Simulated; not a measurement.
`C/C=C1\N[SiH2]1`, relaxed with RKS PBE-D4/def2-SVP in the Gaussian-basis code of the program from a rough embedded geometry. The force threshold is 0.03 eV/Å; the program also tests the step.

Total charge 0; spin multiplicity 1.

Start:

```xyz
12

C    -0.140    1.650   -1.063
C    -0.741    0.463   -0.542
C    -0.071   -0.462    0.107
N     1.088   -0.792    0.668
Si   -0.057   -1.984    0.983
H    -0.566    2.598   -0.635
H     0.959    1.735   -0.827
H    -0.224    1.735   -2.120
H    -1.839    0.384   -0.730
H     1.332   -0.170    1.391
H     0.380   -3.189    0.291
H    -0.122   -1.968    2.477
```

```csv
step,energy (eV),largest force (eV/Å),largest move (Å)
1,-12574.0115,3.379,0.000
2,-12574.8412,1.782,0.193
3,-12575.0727,0.584,0.192
4,-12575.0932,0.362,0.043
5,-12575.1070,0.203,0.051
6,-12575.1188,0.173,0.065
7 (rejected),-12575.1096,0.329,0.095
8,-12575.1218,0.099,0.046
9,-12575.1220,0.031,0.022
10,-12575.1222,0.014,0.014
```

End:

```xyz
12

C    -0.136    1.747   -1.019
C    -0.778    0.455   -0.597
C    -0.146   -0.520    0.086
N     1.145   -0.738    0.620
Si    0.050   -2.040    1.091
H    -0.597    2.627   -0.516
H     0.949    1.762   -0.790
H    -0.245    1.923   -2.112
H    -1.833    0.285   -0.866
H     1.734   -0.018    1.053
H     0.371   -3.405    0.567
H    -0.514   -2.078    2.481
```

Hardware: 4 threads of an Arm Neoverse V2 on a shared host. Wall time 11 s, peak host memory 0.15 GiB.
